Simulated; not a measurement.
One start relaxed at several levels (unnamed code in def2-TZVP with def2 ECPs; no orbitals frozen; the program runs unrestricted): IrH, multiplicity 5.

```xyz
2

Ir    -0.0229     0.0585    -0.8308
H      0.0229    -0.0585     0.8308
```
Charge 0, spin multiplicity 5.

MP2 started from a stationary point reached with r2SCANh/def2-TZVP with def2 ECPs; CCSD(T) started from a stationary point reached with r2SCANh/def2-TZVP with def2 ECPs. Bonds are judged by distance (1.2 times the sum of covalent radii, 1.32 for bridging hydrogen, 1.5 where pieces are held stiffly; atoms across a flat four-ring of two O, N, S or halogen bridges, and doubly bridged s-block atoms, are not joined).

The multiplicity alone is fixed; the levels may sit in different spatial states.

```csv
level,first stationary point,lowering from it (kcal/mol),final structure,point group,Ir–H bonds (Å),lowest mode (cm⁻¹),"rough cost (core-s, shared machine)"
r2SCANh,minimum,0.0,same bonds,C∞v,1.714,1684,60
CAM-B3LYP,minimum,0.0,same bonds,C∞v,1.725,1673,50
MP2,minimum,0.0,same bonds,C∞v,1.675,1860,40 (from a pre-relaxed start)
CCSD(T),minimum,0.0,same bonds,C∞v,1.704,1743,400 (from a pre-relaxed start)
```

Spin–orbit coupling is left out, which matters for heavy atoms.
r2SCANh: At this level the state lies 42.6 kcal/mol above the end found at multiplicity 3.
r2SCANh, CAM-B3LYP: At the end point <S²> = 6.00.
CAM-B3LYP: At this level the state lies 45.3 kcal/mol above the end found at multiplicity 3.
MP2: At this level the state lies 44.0 kcal/mol above the end found at multiplicity 3.
MP2, CCSD(T): At the end point <S²> of the reference = 6.01.
CCSD(T): At this level the state lies 39.8 kcal/mol above the end found at multiplicity 3.
CCSD(T): Frozen orbitals beyond the core potentials: 0.
